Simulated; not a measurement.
Gas-phase electronic energies from the program, PBE0-D4/def2-TZVP geometries. CBS: MP2 limit from def2 TZ/QZ plus the TZ coupled-cluster correction, frozen cores. This one scheme is used for every species. Functionals use def2-TZVPP. Each species was taken in one conformer, which may not be the lowest. Close contacts that the SMILES don't draw, and that count in the energies: H···Si 1.63 Å in `O[SiH]1C[SiH2]1`.

Reaction (hydrogenolysis of the Si–O bond): `O[SiH]1C[SiH2]1` + H₂ → `C1[SiH2][SiH2]1` + H₂O

```
          level  ΔE (eV)
         B97M-V     0.47
           BLYP     0.40
CCSD/def2-TZVPP     0.36
 MP2/def2-QZVPP     0.41
```

**Question.** What does CCSD(T)/CBS give? (Best estimate.)

**Answer.** Computed: +0.38 eV. The listed levels differ from it by 0.09, 0.02, -0.02, 0.03 eV.

**Question.** What do rigid-rotor, harmonic-oscillator terms from PBE0-D4/def2-TZVP frequencies (298.15 K, 1 bar) make of the CCSD(T)/CBS value? (Estimate.)

**Answer.** Computed: ΔZPE = +0.12 eV, ΔH = +0.48 eV, ΔS = 27 J/(mol·K), ΔG = +0.40 eV.

Largest T1 diagnostic among the species: 0.014.

Leaving LDA and LC-ωPBE aside and taking each functional with its dispersion term where it has one, the values, not all of them listed here, spread over 0.20 eV, from ωB97X-V to ωB97M-V. LDA lies +0.12 eV from PBE without D4. From BLYP to BHLYP (50 % exact exchange), in def2-TZVPP and without D4, ΔE moves by −0.07 eV. In def2-TZVPP, CCSD(T) changes the Hartree–Fock value by +0.20 eV (the triples alone add +0.04 eV) and MP2 changes it by +0.23 eV.

CCSD(T)/CBS has its own doubt, a few kJ/mol and more with outer-core shells, so smaller differences from it don't rank the levels.

Wall-clock times of runs on species here (2 to 10 atoms): CCSD(T)/def2-QZVPP single point (2 runs), 0.15 to 1.4 s each; wB97X-V/def2-TZVPP single point (4 runs), 0.15 to 10 s each; PBE0-D4/def2-TZVP relaxation (4 runs), 0.15 to 34 s each; PBE0-D4/def2-TZVP vibrational analysis (4 runs), 0.15 s to 2.3 min each. They ran on 2 threads of AMD EPYC 7B13 or Arm Neoverse V2 (where recorded). Some hosts were shared with other jobs. The program was a development build.
